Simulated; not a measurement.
Lr24+, configuration [Xe] 4f14 5d10 5f1.

Method: scalar-relativistic Kohn-Sham, PBE, spin-polarised, spherical densities, finite nucleus; open shells are filled with parallel spins first (spin-orbit coupling, left out, can overturn this in heavy ions); Fermi nuclear charge, rms radius 5.95 fm (estimated from 0.836 A^(1/3) + 0.57 fm); computed with a radial shooting solver on a logarithmic mesh with Libxc functionals.

Energy parts (eV):
part                       energy
total                 -1014626.10
kinetic                1262548.08
electron-nucleus      -2583659.80
Hartree                 321646.14
exchange-correlation    -15160.52

Orbitals (lengths in bohr, moments of r in powers of bohr; r(90%) holds 90 % of the orbital's charge):
orbital	occ.	eigenvalue (eV)	r(90%)
1s down	1	-154350.1	0.0215
1s up	1	-154350.1	0.0215
2s up	1	-30686.67	0.0753
2s down	1	-30686.66	0.0753
2p up	3	-24432.83	0.0761
2p down	3	-24432.82	0.0761
3s up	1	-8464.035	0.183
3s down	1	-8463.724	0.183
3p up	3	-6770.284	0.196
3p down	3	-6769.949	0.196
3d up	5	-5552.268	0.186
3d down	5	-5552.000	0.186
4s up	1	-2721.489	0.379
4s down	1	-2721.306	0.379
4p up	3	-2168.953	0.419
4p down	3	-2168.799	0.419
4d up	5	-1703.750	0.441
4d down	5	-1703.568	0.441
4f up	7	-1245.013	0.438
4f down	7	-1244.720	0.438
5s up	1	-1066.962	0.734
5s down	1	-1066.008	0.733
5p up	3	-879.5648	0.823
5p down	3	-878.3916	0.823
5d up	5	-706.2716	0.915
5d down	5	-704.9814	0.915
5f up	1	-536.4884	1.04
5f down	0	-535.1593	1.04

The highest occupied level is 5f up at -536.49 eV. For comparison, the ionisation energy in NIST's Atomic Spectra Database is 560 eV (theoretical). In exact Kohn-Sham theory the highest level is minus the ionisation energy, but local and semilocal functionals leave it too shallow, through self-interaction and a potential that decays too fast; potentials with the right tail come closer.

Timing: the run behind this took 0.32 s (wall time) on one thread (processor not recorded).
